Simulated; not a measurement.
Results of a calculation; reference values are marked as such.
Br II, 34 electrons, occupied as [Ar] 3d10 4s1 4p4 4f1 (not the ground configuration). Level of theory: Dirac Kohn-Sham, PBE, spin-unpolarised, spherical densities, finite nucleus; open shells fill j = l - 1/2 first; Fermi nuclear charge, rms radius 4.1629 fm (a radial shooting solver on a logarithmic mesh with Libxc functionals).

Unscreened Slater integrals over Kohn-Sham orbitals (eV). Large and small components are both included. Empty in this configuration: 5s1/2.

| integral | value |
|---|---|
| F0(4f5/2,4f5/2) | 2.8859 |
| F2(4f5/2,4f5/2) | 1.5879 |
| F4(4f5/2,4f5/2) | 1.0564 |
| F0(4f5/2,4p3/2) | 3.6409 |
| F2(4f5/2,4p3/2) | 0.40255 |
| G2(4f5/2,4p3/2) | 0.089163 |
| G4(4f5/2,4p3/2) | 0.057529 |
| F0(4f5/2,4p1/2) | 3.6414 |
| G2(4f5/2,4p1/2) | 0.084341 |
| F0(4f5/2,4s1/2) | 3.6448 |
| G3(4f5/2,4s1/2) | 0.038098 |
| F0(4f5/2,5s1/2) | 3.5214 |
| G3(4f5/2,5s1/2) | 0.66669 |
| F0(4p3/2,4p3/2) | 13.249 |
| F2(4p3/2,4p3/2) | 6.9910 |
| F0(4p3/2,4p1/2) | 13.357 |
| G2(4p3/2,4p1/2) | 7.0411 |
| F0(4p3/2,4s1/2) | 14.216 |
| G1(4p3/2,4s1/2) | 9.4820 |
| F0(4p3/2,5s1/2) | 7.3401 |
| G1(4p3/2,5s1/2) | 0.68792 |
| F0(4p1/2,4p1/2) | 13.469 |
| F0(4p1/2,4s1/2) | 14.356 |
| G1(4p1/2,4s1/2) | 9.6610 |
| F0(4p1/2,5s1/2) | 7.3569 |
| G1(4p1/2,5s1/2) | 0.66424 |
| F0(4s1/2,4s1/2) | 15.474 |
| F0(4s1/2,5s1/2) | 7.4891 |
| G0(4s1/2,5s1/2) | 0.40864 |
| F0(5s1/2,5s1/2) | 5.9008 |

The calculation behind this took 0.18 s (wall time) on one thread of Arm Neoverse N1. The host was shared, so the time is rough.
